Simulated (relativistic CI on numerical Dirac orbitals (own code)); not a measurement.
# Energy levels of No⁵⁷⁺

Method of calculation: Dirac-Coulomb-Breit CI, KLI orbitals optimised for each configuration, model QED (radiative potential, 1s self-energy scaled to tabulated hydrogen-like ionisation energies), unscaled Slater integrals (own radial code, finite nucleus).

CI space (outside the closed core [Ar] 3d10): 4s²4p⁶4d⁹, 4s²4p⁶4d⁸4f, 4s²4p⁵4d¹⁰, 4s²4p⁵4d⁹4f, 4s4p⁶4d¹⁰, 4s4p⁶4d⁹4f, 4s²4p⁶4d⁸5s, 4s²4p⁶4d⁷4f5s, 4s²4p⁶4d⁸5p, 4s²4p⁵4d⁹5s, 4s²4p⁶4d⁸5f, 4s²4p⁶4d⁷5s5p, 4p⁶4d¹⁰4f, 4s²4p⁵4d⁹5d, 4s4p⁶4d⁹5s, 4s²4p⁶4d⁸6p, 4p⁶4d¹⁰5p, 4p⁶4d⁹4f², 4p⁶4d⁸4f³, 4p⁵4d¹⁰4f², 4p⁵4d⁹4f³, 4p⁶4d⁸4f²5s, 4p⁶4d¹⁰5s, 4p⁵4d¹⁰4f5s, 4p⁶4d⁹5s², 4p⁶4d⁸4f5s², 4p⁵4d¹⁰5s², 4p⁵4d⁹4f5s². Double excitations out of closed p, d and f shells are left out; levels of such configurations are missing from the list, as are those of other unlisted configurations, and high levels can miss mixing partners. These lack a partner that the ground configuration has and come out too high: 4s²4p⁶4d⁸5p, 4s²4p⁵4d⁹5s, 4s²4p⁶4d⁸5f, 4s²4p⁵4d⁹5d, 4s²4p⁶4d⁸6p.

The lowest level is 4s²4p⁶4d⁹ ²D5/2, with 100 % of that term; Hund's rules for 4s²4p⁶4d⁹ give ²D with J = 5/2, in agreement.

```csv
No.,Configuration,Term,J,E (eV),%,Lifetime (s),jj configuration (%)
1,4s²4p⁶4d⁹,²D,5/2,0.000,100,,4d5/2^5 (100)
2,4s²4p⁶4d⁹,²D,3/2,94.019,100,1.44e-07,4d3/2^3 4d5/2^6 (100)
3,4s²4p⁶4d⁸4f,²F°,5/2,326.858,28,6.05e-10,4d5/2^4 4f5/2 (100)
4,4s²4p⁶4d⁸4f,⁴P°,3/2,329.208,35,8.04e-11,4d5/2^4 4f5/2 (98)
5,4s²4p⁶4d⁸4f,⁴F°,7/2,330.323,39,3.19e-10,4d5/2^4 4f5/2 (95)
6,4s²4p⁶4d⁸4f,²I°,13/2,333.324,45,,4d5/2^4 4f5/2 (100)
7,4s²4p⁶4d⁸4f,⁴G°,9/2,335.115,33,3.33e-04,4d5/2^4 4f5/2 (98)
8,4s²4p⁶4d⁸4f,²F°,5/2,335.679,38,1.52e-08,4d5/2^4 4f5/2 (95)
9,4s²4p⁶4d⁸4f,⁴H°,11/2,337.293,36,3.07e-03,4d5/2^4 4f5/2 (98)
10,4s²4p⁶4d⁸4f,²G°,7/2,340.761,34,7.21e-09,4d5/2^4 4f5/2 (97)
11,4s²4p⁶4d⁸4f,²D°,3/2,341.778,48,7.23e-09,4d5/2^4 4f5/2 (98)
12,4s²4p⁶4d⁸4f,²H°,9/2,344.772,37,3.75e-04,4d5/2^4 4f5/2 (99)
13,4s²4p⁶4d⁸4f,²P°,1/2,345.731,50,4.19e-08,4d5/2^4 4f5/2 (100)
14,4s²4p⁶4d⁸4f,²F°,5/2,356.461,52,1.57e-08,4d5/2^4 4f5/2 (96)
15,4s²4p⁶4d⁸4f,⁴I°,15/2,358.351,82,9.97e-06,4d5/2^4 4f7/2 (100)
16,4s²4p⁶4d⁸4f,²P°,1/2,359.005,47,1.56e-09,4d5/2^4 4f7/2 (100)
17,4s²4p⁶4d⁸4f,²G°,9/2,359.743,53,2.16e-06,4d5/2^4 4f7/2 (98)
18,4s²4p⁶4d⁸4f,⁴H°,13/2,362.052,68,9.05e-06,4d5/2^4 4f7/2 (100)
19,4s²4p⁶4d⁸4f,²P°,3/2,365.036,34,2.96e-11,4d5/2^4 4f7/2 (73)
20,4s²4p⁶4d⁸4f,²F°,7/2,365.176,49,1.67e-09,4d5/2^4 4f7/2 (98)
21,4s²4p⁶4d⁸4f,²H°,11/2,365.734,47,6.17e-06,4d5/2^4 4f7/2 (98)
22,4s²4p⁶4d⁸4f,²G°,9/2,371.966,46,5.11e-06,4d5/2^4 4f7/2 (99)
23,4s²4p⁶4d⁸4f,²D°,5/2,375.356,47,5.42e-10,4d5/2^4 4f7/2 (95)
24,4s²4p⁶4d⁸4f,⁴G°,11/2,375.601,50,4.78e-06,4d5/2^4 4f7/2 (99)
25,4s²4p⁶4d⁸4f,²D°,3/2,378.732,37,1.25e-11,4d5/2^4 4f7/2 (97)
26,4s²4p⁶4d⁸4f,²F°,7/2,386.376,24,1.07e-12,4d5/2^4 4f7/2 (74)
27,4s²4p⁶4d⁸4f,²F°,7/2,386.649,50,4.47e-11,4d5/2^4 4f7/2 (98)
28,4s²4p⁶4d⁸4f,²F°,5/2,386.683,26,1.01e-12,4d5/2^4 4f7/2 (77)
29,4s²4p⁵4d¹⁰,²P°,3/2,394.497,51,1.42e-12,4p3/2^3 (51)
30,4s²4p⁶4d⁸4f,⁴F°,3/2,417.581,75,3.77e-10,4d3/2^3 4d5/2^5 4f5/2 (98)
31,4s²4p⁶4d⁸4f,⁴D°,1/2,422.065,43,2.44e-10,4d3/2^3 4d5/2^5 4f5/2 (98)
32,4s²4p⁶4d⁸4f,⁴F°,5/2,422.760,35,9.95e-11,4d3/2^3 4d5/2^5 4f5/2 (96)
33,4s²4p⁶4d⁸4f,⁴I°,11/2,425.093,61,1.12e-07,4d3/2^3 4d5/2^5 4f5/2 (99)
34,4s²4p⁶4d⁸4f,⁴D°,3/2,426.033,33,8.10e-11,4d3/2^3 4d5/2^5 4f5/2 (96)
35,4s²4p⁶4d⁸4f,⁴H°,9/2,426.245,47,1.13e-07,4d3/2^3 4d5/2^5 4f5/2 (99)
36,4s²4p⁶4d⁸4f,⁴H°,7/2,427.038,35,9.31e-11,4d3/2^3 4d5/2^5 4f5/2 (98)
37,4s²4p⁶4d⁸4f,²K°,13/2,428.751,77,4.41e-07,4d3/2^3 4d5/2^5 4f5/2 (99)
38,4s²4p⁶4d⁸4f,²G°,9/2,431.447,31,2.11e-07,4d3/2^3 4d5/2^5 4f5/2 (99)
39,4s²4p⁶4d⁸4f,²D°,5/2,432.626,33,2.74e-09,4d3/2^3 4d5/2^5 4f5/2 (98)
40,4s²4p⁶4d⁸4f,⁴D°,1/2,435.047,59,1.84e-09,4d3/2^3 4d5/2^5 4f5/2 (95)
41,4s²4p⁶4d⁸4f,²F°,7/2,435.528,44,4.44e-11,4d3/2^3 4d5/2^5 4f5/2 (97)
42,4s²4p⁶4d⁸4f,⁴D°,3/2,440.219,51,7.56e-11,4d3/2^3 4d5/2^5 4f5/2 (96)
43,4s²4p⁶4d⁸4f,⁴G°,5/2,441.823,34,4.99e-11,4d3/2^3 4d5/2^5 4f5/2 (95)
44,4s²4p⁶4d⁸4f,²I°,11/2,442.437,69,3.59e-07,4d3/2^3 4d5/2^5 4f5/2 (99)
45,4s²4p⁶4d⁸4f,⁴G°,7/2,443.021,47,7.43e-11,4d3/2^3 4d5/2^5 4f5/2 (98)
```

Energies count from the lowest computed level; ° marks odd parity; lifetimes are radiative, by E1, M1, E2, M2, E3 decay to levels of this space only; some are left blank where a channel outside the calculation adds to the decay or the decay crosses a small, uncertain gap. Filled j subshells are mostly left out of the jj labels.

The mean weight of the leading LS term, summed over parents, in these 45 levels is 48 %, and that of the leading jj configuration (from the same eigenvectors) 95 %, so jj coupling describes them better and the LS labels are nominal.

At this charge energies of transitions that change n are usually good to better than 1 %, and those within a shell (Δn = 0) to a few per cent.

LS names give the leading component of a level, which can be under half, so a name can repeat, a term be missing and a line seem to break the LS rules.

Cost: the run behind this took 8.6 s of wall time on one thread of Intel Xeon Platinum 8488C (Sapphire Rapids). The host was shared with other jobs.
